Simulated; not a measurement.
Reaction (ligand exchange at the Si–N bond): `O=C=N[SiH3]` + `[OH][Mg][Cl]` → `[SiH3][O][Mg][Cl]` + `N=C=O`

Gas-phase electronic energies from the program, PBE0-D4/def2-TZVP geometries. CCSD(T)/CBS adds triple-zeta CCSD(T) − MP2 to the extrapolated MP2 energy (def2 sets, frozen cores). This one scheme is used for every species. DFT in def2-TZVPP. B3LYP here is the variant with VWN-RPA as its local correlation; programs differ in this. For Mg outer-core shells are correlated without core-valence functions, which leaves a few kJ/mol of doubt a bond. One conformer a species, not always the lowest.

(1) Is it downhill or uphill in electronic energy at CCSD(T)/CBS, and by how much? (An estimate is asked.)

(2) What do these levels give: PBE0-D4, B3LYP, BHLYP, MP2/def2-SVP, SCS-MP2/def2-TZVPP, CCSD(T)/def2-TZVPP? (An estimate is asked.)

Largest T1 diagnostic among the species: 0.018.

Results:

(1) The calculation gave: Downhill: ΔE = -0.37 eV.

(2) The program gave: PBE0-D4 -0.31, B3LYP -0.32, BHLYP -0.31, MP2/def2-SVP -0.30, SCS-MP2/def2-TZVPP -0.35, CCSD(T)/def2-TZVPP -0.37 eV.

Leaving LDA and LC-ωPBE aside and taking each functional with its dispersion term where it has one, the values, not all of them listed here, spread over 0.09 eV, from B97M-V to PBE0-D4. At CCSD(T), def2-SVP lies +0.03 eV from the extrapolated value and def2-TZVPP −0.01 eV.

Wall times of runs on species here (4 to 7 atoms): LC-wPBE/def2-TZVPP single point, 0.75 s on 4 threads; PBE0-D4/def2-TZVP vibrational analysis (4 runs), 8.5 s to 2.6 min each on 2 to 4 threads. The processor was Arm Neoverse V1 (where recorded). Some hosts were shared, so the times are rough. The program was a development build.
